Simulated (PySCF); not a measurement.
Species: C3H6FNO2.
SMILES: `O=C(N)[C@@H](OC)F`

Vertical excitations from PySCF (density fitting, frozen core in the response, grid level 2 and gas phase unless stated; continuum runs use non-equilibrium linear response for the excitations) on a GFN2-xTB geometry. Reference run:

```tsv
settings	S1, eV (f)	S2, eV (f)	S3, eV (f)	S4, eV (f)	S5, eV (f)	S6, eV (f)	T1, eV (Tamm–Dancoff)	mean α (au)
PBE0/def2-SVPD, full TDDFT, 6 singlets	5.57 (0.001)	7.21 (0.023)	7.53 (0.065)	7.58 (0.086)	7.70 (0.039)	8.00 (0.053)	5.02	54.9
```

**Question.** What do these settings give: (1) KT2/aug-cc-pVDZ, start guess atom, full TDDFT, 12 singlets; (2) PBE0/STO-3G, IEF-PCM benzene, energy threshold 1e-07 Eh, start guess sap, full TDDFT, 1 singlet; (3) LDA/def2-SVP, start guess sap, full TDDFT, 6 singlets?

**Answer.** 
```tsv
settings	S1, eV (f)	S2, eV (f)	S3, eV (f)	S4, eV (f)	S5, eV (f)	S6, eV (f)	T1, eV (Tamm–Dancoff)	mean α (au)
KT2/aug-cc-pVDZ, start guess atom, full TDDFT, 12 singlets	5.33 (0.001)	5.66 (0.020)	6.05 (0.000)	6.22 (0.008)	6.46 (0.019)	6.56 (0.015)	4.84	59.7
PBE0/STO-3G, IEF-PCM benzene, energy threshold 1e-07 Eh, start guess sap, full TDDFT, 1 singlet	5.19 (0.003)	–	–	–	–	–	4.37	26.4
LDA/def2-SVP, start guess sap, full TDDFT, 6 singlets	5.27 (0.002)	6.47 (0.030)	6.54 (0.005)	6.96 (0.005)	7.28 (0.005)	7.39 (0.036)	–	46.0
```

(1) S1 moves by -0.24 eV; functional and basis change together, so the shift can't be laid on one. (2) S1 moves by -0.38 eV; basis and environment change together, so the shift can't be laid on one. (3) S1 moves by -0.30 eV; functional and basis change together, so the shift can't be laid on one. States are counted by energy in each run and needn't keep their character from row to row.

KT2 was designed for NMR shieldings or shifts; total energies of different functionals aren't comparable.

**Question.** Which orbital pairs make up S1 in each run, and how does it sit against the orbital gap?

**Answer.** 
```json
{"settings": "PBE0/def2-SVPD, full TDDFT, 6 singlets", "S1 configurations (weight)": "H→L 0.97", "S1 (eV)": "5.57", "orbital gap (eV)": "7.80", "S1 − gap (eV)": "-2.23"}
{"settings": "KT2/aug-cc-pVDZ, start guess atom, full TDDFT, 12 singlets", "S1 configurations (weight)": "H→L 1.00", "S1 (eV)": "5.33", "orbital gap (eV)": "5.21", "S1 − gap (eV)": "+0.12"}
{"settings": "PBE0/STO-3G, IEF-PCM benzene, energy threshold 1e-07 Eh, start guess sap, full TDDFT, 1 singlet", "S1 configurations (weight)": "H→L 0.96", "S1 (eV)": "5.19", "orbital gap (eV)": "7.66", "S1 − gap (eV)": "-2.47"}
{"settings": "LDA/def2-SVP, start guess sap, full TDDFT, 6 singlets", "S1 configurations (weight)": "H→L 1.00", "S1 (eV)": "5.27", "orbital gap (eV)": "4.99", "S1 − gap (eV)": "+0.28"}
```

The structure is a single GFN2-xTB conformer; no vibrational corrections.

Shape of the structure used: `[CH3:1][O:2][C@@H:3]([F:4])[C:5]([NH2:6])=[O:7]`: C1–O2–C3–F4 72°, O2–C3–C5–N6 -61°, H–N6–C5–C3 179°, H–N6–C5–C3 2°.

Wall-clock times with 13 atoms in the input: TDDFT PBE0/STO-3G, 3.9 s; TDDFT LDA/def2-SVP, 11 s; TDDFT PBE0/def2-SVPD, 24 s; TDDFT KT2/aug-cc-pVDZ, 39 s. They ran on one thread of Arm Neoverse V2. This isn't a like-for-like benchmark. The hosts were shared, so the times are rough.
